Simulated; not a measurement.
Stepwise reaction of `C[O][SnH2][SH]` with hydrogen chloride, as a gas-phase model of exchange steps in deposition or etching. ΔE in kJ/mol.

Gas-phase electronic energies from the program, PBE0-D4/def2-TZVP geometries. CCSD(T)/CBS adds triple-zeta CCSD(T) − MP2 to the extrapolated MP2 energy (def2 sets, frozen cores). This one scheme is used for every species. DFT in def2-TZVPP. B3LYP here is the variant with VWN-RPA as its local correlation; programs differ in this. Elements past krypton have def2 core potentials. For Sn outer-core shells are correlated without core-valence functions, which leaves a few kJ/mol of doubt a bond. One conformer a species, not always the lowest.

| step | reaction | PBE-D4 | B3LYP-D4 | ωB97M-V | CCSD(T)/CBS |
| --- | --- | --- | --- | --- | --- |
| 2 | `C[O][SnH]([SH])[Cl]` + HCl → `C[O][Sn]([SH])([Cl])[Cl]` + H₂ | -66.9 | -68.5 | -64.4 | -68.3 |

Question: Give the row of step 1, `C[O][SnH2][SH]` + HCl → `C[O][SnH]([SH])[Cl]` + H₂. (Estimate.)

Answer: The calculation gave: 
```json
{"step": "1", "reaction": "`C[O][SnH2][SH]` + HCl → `C[O][SnH]([SH])[Cl]` + H₂", "PBE-D4": "-81.1", "B3LYP-D4": "-82.2", "ωB97M-V": "-78.8", "CCSD(T)/CBS": "-83.2"}
```

Question: By hand: ΔE of the 2 steps together at CCSD(T)/CBS.

Answer: (-83.2) + (-68.3) = -151.5 kJ/mol, or -75.8 kJ/mol a step.

In ΔE each step is higher than the one before. All are downhill at CCSD(T)/CBS. PBE-D4 differs from CCSD(T)/CBS by 1.4 to 2.1 kJ/mol a step. Only this route is followed, and other bonds may react first. Isolated molecules leave out the surface, adducts and barriers. Largest T1 diagnostic: 0.013.

Wall times of runs on species here (2 to 10 atoms): PBE-D4/def2-TZVPP single point (5 runs), 0.1 to 8 s each on 2 to 4 threads, plus one NVIDIA H100 GPU for one of the runs; PBE0-D4/def2-TZVP vibrational analysis (4 runs), 0.15 s to 2.4 min each on 2 to 4 threads. They ran on AMD EPYC 7R13 or Intel Xeon Platinum 8488C (where recorded). Some hosts and some GPUs were shared, so the times are rough. The program was a development build.
